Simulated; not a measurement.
All-electron atom: Cr III in [Ar] 3d3.5 4s0.5 (fractional occupations, a model configuration). Method: non-relativistic Kohn-Sham, BLYP, spin-polarised, spherical densities, point nucleus; open shells are filled with parallel spins first; computed with a radial shooting solver on a logarithmic mesh with Libxc functionals.

Unscreened Slater integrals over Kohn-Sham orbitals (eV). They are taken over the spin-up orbitals.

integral,value
"F0(4s,4s)",9.3716
"F0(4s,3d)",11.625
"G2(4s,3d)",1.5768
"F0(4s,3p)",11.919
"G1(4s,3p)",0.86367
"F0(4s,3s)",11.982
"G0(4s,3s)",0.61849
"F0(3d,3d)",21.617
"F2(3d,3d)",10.001
"F4(3d,3d)",6.2218
"F0(3d,3p)",23.489
"F2(3d,3p)",11.100
"G1(3d,3p)",13.794
"G3(3d,3p)",8.3412
"F0(3d,3s)",24.023
"G2(3d,3s)",10.458
"F0(3p,3p)",25.889
"F2(3p,3p)",12.973
"F0(3p,3s)",26.527
"G1(3p,3s)",17.604
"F0(3s,3s)",27.225

Derived for the open shells (J is the average intra-shell exchange parameter used in DFT+U). 3d: Racah B = F2/49 - 5 F4/441 = 0.1336 eV, C = 35 F4/441 = 0.4938 eV, C/B = 3.70, F4/F2 = 0.622, J = (F2 + F4)/14 = 1.159 eV.

Cost: the run behind this needed 0.19 s of wall time on one thread of Intel Xeon Platinum 8259CL. The host was shared with other jobs, which can slow a run.
